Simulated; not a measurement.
Values are calculated unless marked as measured or tabulated.
Rn VII, configuration [Kr] 4d10 4f14 5s2 5p5 5d10 6s2 6p1 (not the ground configuration). Code: a radial shooting solver on a logarithmic mesh with Libxc functionals. Model: scalar-relativistic Kohn-Sham, LDA (Slater exchange, Perdew-Wang correlation), spin-polarised, spherical densities, finite nucleus; open shells are filled with parallel spins first (spin-orbit coupling, left out, can overturn this in heavy ions); Fermi nuclear charge, rms radius 5.6915 fm.

Normalised radial functions P(r) = r R(r), r in bohr:

```
   r/bohr * 6s up, o 6p up (the largest magnitude, 0.951, reaches the edge; | marks zero, & curves that meet)
 0.001046                             o *
 0.001406                             o *
  0.00189                             o *
 0.002521                             o  *
 0.003389                             o  *
 0.004521                             |o *
 0.006078                             |o *
 0.008171                             |o *
   0.0109                             | &
  0.01465                             |* o
   0.0197                            *|   o
  0.02628                          *  |   o
  0.03533                        *    |    o
   0.0475                        *    |  o
  0.06335                           * o
  0.08517                         o   |   *
   0.1136                       o     |      *
   0.1527                         o   |    *
   0.2053                         *   |  o
   0.2739                   *         |        o
   0.3682                         *   |     o
    0.495                       o     |         *
   0.6603               o             |              *
   0.8877                      o      *
    1.193         *                   |         o
    1.592  *                          |                       o
     2.14          *                  |                     o
    2.854                      *      |           o
    3.838                            *|  o
     5.16                             &
```

6s up: eigenvalue -89.613 eV, 5 radial nodes at r = 0.0173, 0.0702, 0.180, 0.401, 0.892 bohr, <r> = 1.65 bohr, 90 % of the charge inside 2.31 bohr. 6p up: eigenvalue -69.907 eV, 4 radial nodes at r = 0.0650, 0.186, 0.434, 1.01 bohr, <r> = 1.92 bohr, 90 % of the charge inside 2.69 bohr.

The run behind this needed 0.24 s (wall time) on one thread (processor not recorded).
